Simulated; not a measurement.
Reactions of FGaH₄OSi (`[OH][GaH][SiH2]F`).

Calculated with an electronic-structure code (gas phase, PBE0-D4/def2-TZVP geometries, no zero-point term in ΔE). CCSD(T)/CBS adds triple-zeta CCSD(T) − MP2 to the extrapolated MP2 energy (def2 sets, frozen cores). This one scheme is used for every species, atoms too. Functionals use def2-TZVPP. No spin–orbit coupling; open shells (•) take unrestricted orbitals. Spin–orbit coupling would lower the free atoms: a little for F, O, Si; clearly for Ga. Elements past krypton have def2 core potentials. For Br, Ga, I outer-core shells are correlated without core-valence functions, so the limit isn't a true one: a few kJ/mol of doubt a bond, and 10 to 20 or more in all where bonds break to atoms. Scalar relativity is left out up to krypton. Each species was taken in one conformer, which may not be the lowest.

```json
{"reaction": "`[OH][GaH][SiH2]F` + HBr → `[OH][GaH][Br]` + `F[SiH3]`", "B97M-V (kJ/mol)": "-125", "CCSD(T)/CBS(def2) (kJ/mol)": "-132"}
{"reaction": "`[OH][GaH][SiH2]F` + CH₃OH → `C[O][GaH][OH]` + `F[SiH3]`", "B97M-V (kJ/mol)": "-50", "CCSD(T)/CBS(def2) (kJ/mol)": "-56"}
{"reaction": "`[OH][GaH][SiH2]F` + HI → `F[SiH2]I` + `[OH][GaH2]`", "B97M-V (kJ/mol)": "-78", "CCSD(T)/CBS(def2) (kJ/mol)": "-81"}
{"reaction": "`[OH][GaH][SiH2]F` + `B[SiH2]N` → `B[SiH2]N[SiH2]F` + `[OH][GaH2]`", "B97M-V (kJ/mol)": "-73", "CCSD(T)/CBS(def2) (kJ/mol)": "-70"}
{"reaction": "`[OH][GaH][SiH2]F` + H–F → `[OH][GaH][F]` + `F[SiH3]`", "B97M-V (kJ/mol)": "-86", "CCSD(T)/CBS(def2) (kJ/mol)": "-80"}
{"reaction": "`[OH][GaH][SiH2]F` → F• + Ga• + 4 H• + O• + Si•", "B97M-V (kJ/mol)": "2525", "CCSD(T)/CBS(def2) (kJ/mol)": "2540"}
```

Largest T1 diagnostic: 0.015, for `[OH][GaH2]`.

Wall times of runs on species here (2 to 12 atoms): PBE0-D4/def2-TZVPP single point (13 runs), 0.15 to 4.9 s each on 2 to 4 threads; PBE0-D4/def2-TZVP vibrational analysis (13 runs), 1.2 s to 2.9 min each on 2 to 4 threads, plus one NVIDIA H100 GPU for one of the runs. They ran on various AMD EPYC and Arm Neoverse processors (where recorded). Some hosts and some GPUs were shared with other jobs. The program was a development build.
